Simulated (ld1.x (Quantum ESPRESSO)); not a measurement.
# Pseudopotential generation for tellurium (Te): PAW, PBE, scalar-relativistic.

Input for ld1.x (Quantum ESPRESSO) 7.5:

```
&input
   title='Te', zed=52., rel=1, dft='PBE', iswitch=3,
   config='[Kr] 4d10 5s2 5p4',
   nld=3, rlderiv=2.25, eminld=-5.0, emaxld=5.0, deld=0.02
 /
 &inputp
   pseudotype=3, lpaw=.true., tm=.true., lloc=-1, rcloc=1.65,
   nlcc=.true., new_core_ps=.true., rcore=0.85,
   which_augfun='BESSEL', rmatch_augfun=0.80,
   file_pseudopw='Te.UPF', file_wfcaegen='ae.wfc', file_wfcncgen='nc.wfc', file_beta='beta', file_chi='chi', file_wfcusgen='us.wfc'
 /
6
5S  1  0   2.00   0.00  1.75  2.05  0.0
5S  1  0   0.00   0.30  1.75  2.05  0.0
5P  2  1   4.00   0.00  0.70  1.00  0.0
5P  2  1   0.00   1.15  0.70  1.00  0.0
4D  3  2  10.00   0.00  1.10  1.35  0.0
4D  3  2   0.00   2.00  1.10  1.35  0.0
 &test
   configts(1)='4d10 5s2 5p4'
 /
```

Command:

```bash
ld1.x < Te.in > Te.out
```

Resulting log (shortened: banner, matrices, multipoles, cross overlaps and the repeated all-electron block are left out):

```
[... start of the log left out ...]

     s(1S/1S) =  1.000000  <r> =   0.0278  <r2> =    0.0010  r(max) =   0.0178
     s(2S/2S) =  1.000000  <r> =   0.1198  <r2> =    0.0169  r(max) =   0.1014
     s(2P/2P) =  1.000000  <r> =   0.1048  <r2> =    0.0134  r(max) =   0.0810
     s(3S/3S) =  1.000000  <r> =   0.3221  <r2> =    0.1186  r(max) =   0.2934
     s(3P/3P) =  1.000000  <r> =   0.3202  <r2> =    0.1189  r(max) =   0.2861
     s(4S/4S) =  1.000000  <r> =   0.7646  <r2> =    0.6608  r(max) =   0.7038
     s(4P/4P) =  1.000000  <r> =   0.8211  <r2> =    0.7688  r(max) =   0.7399
     s(3D/3D) =  1.000000  <r> =   0.2968  <r2> =    0.1043  r(max) =   0.2372
     s(4D/4D) =  1.000000  <r> =   0.9718  <r2> =    1.1108  r(max) =   0.8076
     s(5S/5S) =  1.000000  <r> =   2.0856  <r2> =    4.9430  r(max) =   1.7972
     s(5P/5P) =  1.000000  <r> =   2.6718  <r2> =    8.2888  r(max) =   2.1679

     ------------------------ End of All-electron run ------------------------

     --------------------- Generating PAW atomic setup --------------------

      Generating local potential from pseudized AE potential:
      Matching radius rcloc =   1.6500

      Local pseudo, rcloc= 1.647 Estimated cut-off energy=     9.19 Ry

      Computing core charge for nlcc:

       r > 0.86 : true rho core
      Core charge pseudized with two Bessel functions
      Integrated core pseudo-charge :  12.17
      Wfc-us  5S rcutus= 2.062  Estimated cut-off energy=    11.05 Ry
      Wfc-us  5S rcutus= 2.062  Estimated cut-off energy=    14.06 Ry

 %%%%%%%%%%%%%%%%%%%%%%%%%%%%%%%%%%%%%%%%%%%%%%%%%%%%%%%%%%%%%%%%%%%%%%%%%%%%%%
     Error in routine find_q (1):
     problem finding q
 %%%%%%%%%%%%%%%%%%%%%%%%%%%%%%%%%%%%%%%%%%%%%%%%%%%%%%%%%%%%%%%%%%%%%%%%%%%%%%

     stopping ...
```

The run stopped because no Bessel wave vectors were found that match the logarithmic derivative at the chosen radius.

The run took about 0.09 s on one core of a shared server CPU.
